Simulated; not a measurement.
Consider the formal exchange of groups at a Ga–B bond: `C[B]([GaH2])CO` + `CC[SiH3]` → `[SiH3]C[CH2][GaH2]` + `CBCO`.

Computed with an electronic-structure code on PBE0-D4/def2-TZVP structures; ΔE is electronic, products minus reactants. CCSD(T)/CBS adds triple-zeta CCSD(T) − MP2 to the extrapolated MP2 energy (def2 sets, frozen cores). DFT in def2-TZVPP. For Ga outer-core shells are correlated without core-valence functions, which leaves a few kJ/mol of doubt a bond. Scalar relativity is left out up to krypton. Each species was taken in one conformer, which may not be the lowest. Close contacts that the SMILES don't draw, and that count in the energies: O···Ga 2.33 Å in `C[B]([GaH2])CO`.

```csv
level,ΔE (kJ/mol)
PBE-D4,20.6
BLYP-D4,21.2
CAM-B3LYP-D4,21.1
ωB97X-V,20.5
B2PLYP,21.0
PBE,22.2
MP2/def2-TZVPP,15.4
CCSD/CBS(def2),18.5
```

(1) What does CCSD(T)/CBS give? (Best estimate.)

Largest T1 diagnostic among the species: 0.013.

Answers

(1) Computed: +17.8 kJ/mol. The listed levels differ from it by 2.8, 3.4, 3.3, 2.7, 3.2, 4.4, -2.4, 0.7 kJ/mol.

Leaving LDA and LC-ωPBE aside and taking each functional with its dispersion term where it has one, the values, not all of them listed here, spread over 5.7 kJ/mol, from PBE-QIDH to B97M-V. LDA lies −3.8 kJ/mol from PBE without D4. In def2-TZVPP, CCSD(T) changes the Hartree–Fock value by −4.7 kJ/mol (the triples alone add −0.7 kJ/mol) and MP2 changes it by −9.6 kJ/mol. At CCSD(T), def2-SVP lies +21.9 kJ/mol from the extrapolated value and def2-TZVPP +2.5 kJ/mol.

CCSD(T)/CBS has its own doubt, a few kJ/mol and more with outer-core shells, so smaller differences from it don't rank the levels.

Wall times of runs on species here (11 to 13 atoms): BLYP-D4/def2-TZVPP single point (4 runs), 2 to 3 s each on 2 to 4 threads, plus one NVIDIA H100 GPU for one of the runs; PBE0-D4/def2-TZVP vibrational analysis (4 runs), 89 s to 3.8 min each on 2 to 4 threads, plus one NVIDIA H100 GPU for one of the runs. They ran on various AMD EPYC and Arm Neoverse processors (where recorded). Some hosts and some GPUs were shared, and the program was a development build.
